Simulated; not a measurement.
Reaction (ligand exchange at a Ga–C bond): `Cl[SiH2][CH2][GaH2]` + H–F → `[F][GaH2]` + `C[SiH2]Cl`

Program: an electronic-structure code. Geometries: PBE0-D4/def2-TZVP. ΔE: electronic, gas phase. CCSD(T)/CBS is the MP2 limit (def2-TZVPP, def2-QZVPP) plus CCSD(T) − MP2 in def2-TZVPP, frozen cores. This one scheme is used for every species. Functionals use def2-TZVPP. For Ga outer-core shells are correlated without core-valence functions, which leaves a few kJ/mol of doubt a bond. Scalar relativity is left out up to krypton. Each species was taken in one conformer, which may not be the lowest. Close contacts that the SMILES don't draw, and that count in the energies: Ga···Cl 2.78 Å in `Cl[SiH2][CH2][GaH2]`.

`Cl[SiH2][CH2][GaH2]`:

Cartesian coordinates in Å:
```
Cl -0.427 2.109 0.123
Si -1.358 0.206 0.175
C 0.016 -0.973 -0.124
Ga 1.613 0.245 -0.130
H -1.973 0.128 1.521
H -2.408 0.276 -0.868
H -0.087 -1.476 -1.087
H 0.087 -1.714 0.674
H 2.347 0.501 1.230
H 2.191 0.698 -1.514
```

H–F:

```xyz
2

F     0.115   -0.316   -0.314
H    -0.115    0.316    0.314
```

`[F][GaH2]`:

```xyz
4

F    -0.755   -1.043   -1.004
Ga    0.058    0.080    0.077
H     0.242   -0.462    1.523
H     0.454    1.425   -0.597
```

`C[SiH2]Cl`:

```xyz
8

C    -0.169    0.879    0.469
Si    0.254   -0.678   -0.451
Cl   -1.142   -2.135   -0.025
H     0.569    1.656    0.249
H    -0.173    0.703    1.547
H    -1.154    1.247    0.175
H     1.579   -1.207   -0.045
H     0.235   -0.466   -1.919
```

| species | ωB97X-V energy (Eh) |
| --- | --- |
| `Cl[SiH2][CH2][GaH2]` | -2716.04590 |
| H–F | -100.45411 |
| `[F][GaH2]` | -2025.75748 |
| `C[SiH2]Cl` | -790.77952 |

(1) Work out ΔE.

Largest T1 diagnostic among the species: 0.014.

Results:

(1) ΔE = (-2025.75748) + (-790.77952) − (-2716.04590) − (-100.45411) = -0.03699 Eh = -23.2 kcal/mol. CCSD(T)/CBS gives -18.9 kcal/mol.

The D4 term adds +3.6 kcal/mol with B3LYP and +1.9 kcal/mol with PBE0; it sums over pairs of atoms, weighted by their polarisabilities, and B3LYP, whose exchange is more repulsive, gets the larger term. From PBE to PBE0 (25 % exact exchange), in def2-TZVPP and without D4, ΔE moves by +0.9 kcal/mol.

B3LYP here is the variant with VWN-RPA as its local correlation; programs differ in this.

Wall times of runs on species here (2 to 10 atoms): PBE0-D4/def2-TZVPP single point (4 runs), 0.15 to 4 s each on 2 to 4 threads; CCSD(T)/def2-QZVPP single point (2 runs), 0.75 to 7 s each on 2 threads, plus one NVIDIA H100 GPU for one of the runs; wB97X-V/def2-TZVPP single point (4 runs), 0.4 to 9 s each on 2 to 4 threads; CCSD(T)/def2-TZVPP single point (4 runs), 0.25 s to 2.4 min each on 2 to 4 threads; MP2/def2-QZVPP single point (2 runs), 19 to 27 s each on 2 to 4 threads; PBE0-D4/def2-TZVP vibrational analysis (3 runs), 1.2 to 74 s each on 2 threads. The processor was Arm Neoverse V2 (where recorded). Some hosts and some GPUs were shared, and the program was a development build.
